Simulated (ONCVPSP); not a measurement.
# Cutoff test, lanthanum (La), ONCV

- Element: lanthanum
- Generator: ONCVPSP 4.0.1
- Type: optimised norm-conserving Vanderbilt (ONCV)
- Functional: LDA (Perdew-Wang 92)
- Relativity: scalar-relativistic
- Frozen core: [Kr] 4d10
- Valence charge: 11
- Reference configuration: 5s2 5p6 5d1 6s2
- Partial waves: 5s+6s: rc 2.50 bohr, ncon 4, nbas 7, qcut 3.9 1/bohr, 2 projectors; 5p: rc 2.10 bohr, ncon 4, nbas 7, qcut 3.8 1/bohr, 2 projectors, debl 3.5 Ha; 5d: rc 4.00 bohr, ncon 3, nbas 8, qcut 4 1/bohr, 1 projector; f scattering state at 0.02 Ha: rc 3.50 bohr, ncon 5, nbas 8, qcut 3.2 1/bohr, 2 projectors, debl 0.6 Ha
- Local potential: polynomial inside 1.60 bohr (lpopt 4, dvloc0 0 Ha)
- Core correction: Teter function, fcfact 3.25, rcfact 1.35

In the f channel the program set the typed energies aside and used -0.169, 0.431 Ha.

Problem. For each optimised wave give the share of its norm inside rc, the residual kinetic energy above qcut (Ha) and the cutoffs (Ha) for errors of 10, 1, 0.1 and 0.01 mHa per electron.

Solution.

```csv
wave,norm inside rc,residual KE,10 mHa,1 mHa,0.1 mHa,0.01 mHa
5s,0.952,1.9e-04,3.6,6.3,11.1,20.3
6s,0.073,2.1e-04,1.9,6.1,9.7,23.2
5p,0.722,2.9e-03,3.8,16.7,32.1,40.2
p projector 2,0.158,2.9e-02,9.7,34.4,43.5,48.7
5d,0.811,3.2e-08,3.5,4.7,5.7,6.5
f projector 1,0.989,2.7e-01,18.8,21.8,24.1,30.7
f projector 2,0.189,1.4e-01,12.1,23.9,27.3,30.1
```

The occupied waves need 17 Ha and 32 Ha for 1 and 0.1 mHa. Note: no bound ghost flagged; GHOST(+) flagged for s at 69.9 eV.

The ONCVPSP run behind this took 5.1 s on one thread (processor not recorded).
